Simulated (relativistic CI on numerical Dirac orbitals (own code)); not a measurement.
## What each ingredient does to the levels of Th LXVI

Base calculation: Dirac-Coulomb-Breit CI, orbitals from a KLI potential per configuration, a model potential for QED, unscaled Slater integrals.

Configurations in the expansion (outside the closed core [Ne]): 3s²3p⁶3d⁷, 3s²3p⁵3d⁸, 3s²3p⁴3d⁹, 3s3p⁶3d⁸, 3p⁶3d⁹, 3s3p⁵3d⁹, 3s²3p⁶3d⁶4s, 3s²3p⁶3d⁶4p, 3s²3p⁴3d⁸4s, 3s²3p⁶3d⁶4d, 3s²3p⁴3d⁸4p, 3s²3p⁵3d⁷4s, 3s²3p⁶3d⁶4f, 3s²3p⁵3d⁷4p, 3s²3p⁶3d⁵4s², 3s3p⁶3d⁷4s. Levels of other configurations are missing.

Variants: (1) P86 correlation estimate; (2) only the first 3 configurations; (3) one mean potential for all configurations. Shifts of the energy above 3s²3p⁶3d⁷ ⁴F9/2, in eV, for the lowest level and the first level of each name with at least 55 % of one term (blank where a level changes its place among those of its configuration and J or its character, or is not in the variant):

| Level | Base | Δ(1) | Δ(2) | Δ(3) |
| --- | --- | --- | --- | --- |
| 3s²3p⁶3d⁷ ⁴F9/2 | 0.000 | 0.000 | 0.000 | 0.000 |
| 3s²3p⁶3d⁷ ⁴F7/2 | 171.492 | 0.000 | -0.084 | +0.016 |
| 3s²3p⁶3d⁷ ²H11/2 | 189.753 | 0.000 | -0.139 | +0.015 |
| 3s²3p⁶3d⁷ ²F7/2 | 200.427 | 0.000 | +0.087 | +0.012 |
| 3s²3p⁶3d⁷ ²F5/2 | 205.307 | 0.000 | +0.101 | +0.010 |
| 3s²3p⁶3d⁷ ²D3/2 | 230.213 | +0.001 | +0.133 | +0.005 |
| 3s²3p⁶3d⁷ ⁴F5/2 | 351.582 | 0.000 | -0.084 | +0.031 |
| 3s²3p⁶3d⁷ ²H9/2 | 362.379 | 0.000 | -0.150 | +0.031 |
| 3s²3p⁵3d⁸ ⁴G°11/2 | 618.469 | +0.377 | -0.163 | -0.321 |
| 3s²3p⁵3d⁸ ²D°5/2 | 633.963 | +0.378 | +0.572 | -0.320 |
| 3s²3p⁵3d⁸ ⁴F°9/2 | 643.025 | +0.378 | +0.501 | -0.317 |
| 3s²3p⁵3d⁸ ²P°3/2 | 678.688 | +0.378 | +1.281 | -0.321 |
| 3s²3p⁵3d⁸ ⁴G°9/2 | 800.044 | +0.377 | +0.010 | -0.319 |
| 3s²3p⁵3d⁸ ²H°11/2 | 826.117 | +0.377 | +0.010 | -0.319 |

At this charge energies of transitions that change n are usually good to better than 1 %, and those within a shell (Δn = 0) to a few per cent.

Ionisation energy from the two ground configurations alone: base 7477.99 eV; P86 correlation estimate 7480.22 eV. The NIST ASD value (theoretical) is 7480 eV.

LS names give the leading component of a level, which can be under half, so a name can repeat, a term be missing and a line seem to break the LS rules.

Run times: 4 timed runs behind this needed 0.12 to 2.7 s of wall time each, on one thread (processor not recorded).
